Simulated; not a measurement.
Computed with an electronic-structure code on PBE0-D4/def2-TZVP structures; ΔE is electronic, products minus reactants. CCSD(T)/CBS adds triple-zeta CCSD(T) − MP2 to the extrapolated MP2 energy (def2 sets, frozen cores). This one scheme is used for every species. DFT in def2-TZVPP. B3LYP here is the variant with VWN-RPA as its local correlation; programs differ in this. One conformer a species, not always the lowest.

Consider the formal exchange of groups at the Al–B bond: `[BH2][AlH][OH]` + `N#COCF` → `[OH][AlH][CH2]F` + `BOC#N`.

```
             level  ΔE (kcal/mol)  difference from CCSD(T)/CBS
            PBE-D4          -44.0                          1.6
         r2SCAN-D4          -45.1                          0.5
           PBE0-D4          -43.7                          1.9
          B3LYP-D4          -46.3                         -0.7
           ωB97X-V          -43.8                          1.8
           ωB97M-V          -46.1                         -0.5
            B2PLYP          -46.4                         -0.8
               PBE          -44.0                          1.6
            r2SCAN          -45.1                          0.5
              PBE0          -43.7                          1.9
             B3LYP          -46.2                         -0.6
     HF/def2-TZVPP          -43.6                          2.0
    MP2/def2-TZVPP          -46.5                         -0.9
SCS-MP2/def2-TZVPP          -45.6                          0.0
   CCSD/def2-TZVPP          -44.2                          1.4
CCSD(T)/def2-TZVPP          -44.2                          1.4
     HF/def2-QZVPP          -44.0                          1.6
    MP2/def2-QZVPP          -47.5                         -1.9
SCS-MP2/def2-QZVPP          -46.5                         -0.9
      HF/CBS(def2)          -44.0                          1.6
     MP2/CBS(def2)          -48.0                         -2.4
    CCSD/CBS(def2)          -45.6                          0.0
       CCSD(T)/CBS          -45.6                            0
```

Largest T1 diagnostic among the species: 0.016.

CCSD(T)/CBS has its own doubt, a few kJ/mol and more with outer-core shells, so smaller differences from it don't rank the levels.

Wall-clock times of runs on species here (6 to 8 atoms): PBE-D4/def2-TZVPP single point (4 runs), 1.5 to 2.3 s each on 2 threads; B3LYP-D4/def2-TZVPP single point (4 runs), 2.1 to 3.5 s each on 2 threads; wB97X-V/def2-TZVPP single point (4 runs), 4.5 to 8 s each on 2 threads; MP2/def2-QZVPP single point (3 runs), 9 to 16 s each on 2 threads; CCSD(T)/def2-TZVPP single point (4 runs), 11 to 61 s each on 2 threads, plus one NVIDIA H100 GPU for one of the runs; PBE0-D4/def2-TZVP vibrational analysis (3 runs), 46 to 99 s each on 2 threads. They ran on AMD EPYC 7R13 or Arm Neoverse V1. The hosts and some GPUs were shared with other jobs. The program was a development build.
